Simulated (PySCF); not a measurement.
**First hyperpolarisability: `C/C(C(=C)C)=C\OC`, C7H12O**

Geometry (Å), atoms numbered from 1 in this order:
```xyz
20

C    -2.9717   -0.1484   -0.7264
C    -1.8068    0.4182   -0.3582
C    -1.7587    1.8895   -0.0464
C    -0.5708   -0.3705   -0.2538
C    -0.5990   -1.8405   -0.5464
C     0.5878    0.2248    0.1011
O     1.7469   -0.4524    0.2099
C     2.8699    0.3010    0.5746
H    -3.0562   -1.2101   -0.9645
H    -3.8845    0.4478   -0.8000
H    -1.0671    2.4230   -0.7188
H    -2.7521    2.3443   -0.1569
H    -1.4153    2.0733    0.9846
H     0.3923   -2.2859   -0.3988
H    -1.3144   -2.3626    0.1094
H    -0.9127   -2.0338   -1.5853
H     0.6480    1.2957    0.3218
H     3.7212   -0.3893    0.6334
H     3.0994    1.0817   -0.1729
H     2.7374    0.7825    1.5603
```

The calculation used quadratic response CAM-B3LYP/aug-cc-pVDZ first hyperpolarisability, Taylor convention, gas phase in PySCF 2.14.0. Geometry: PBE0-D3(BJ)/def2-SVP.

Task: Give β for the processes computed.

Result: In au, Taylor convention; the vector part is βᵢ = ⅓ Σⱼ (βᵢⱼⱼ + βⱼᵢⱼ + βⱼⱼᵢ); β∥ is 3/5 of the vector part along the dipole, the dipole points from − to +:
```
                   process  λ (nm)  β vector norm     β∥  β HRS  depolarisation ratio
           static β(0;0,0)       ∞          502.3  156.8  206.6                  5.12
second harmonic β(−2ω;ω,ω)    1907          548.1  175.1  225.6                  5.13
         Pockels β(−ω;ω,0)    1907          516.9  162.6      –                     –
second harmonic β(−2ω;ω,ω)    1064          678.1  227.7  279.9                  5.11
         Pockels β(−ω;ω,0)    1064          551.6  176.5      –                     –
```

Task: Which lowest excitations, dipole and polarisabilities go with it?

Result: S1 5.02 eV (f = 0.044); S2 5.04 eV (f = 0.508); S3 5.58 eV (f = 0.030); dipole 2.07 D; isotropic α 101.4 au static, 101.9 au at 1907 nm, 103.0 au at 1064 nm, 103.4 au at 953.5 nm, 108.6 au at 532 nm.

The PySCF run behind this (20 atoms in its input) took 83 s (wall time) on one thread of Arm Neoverse V1, with a peak memory of 1.2 GiB. The host was shared with other jobs, which can slow a run.
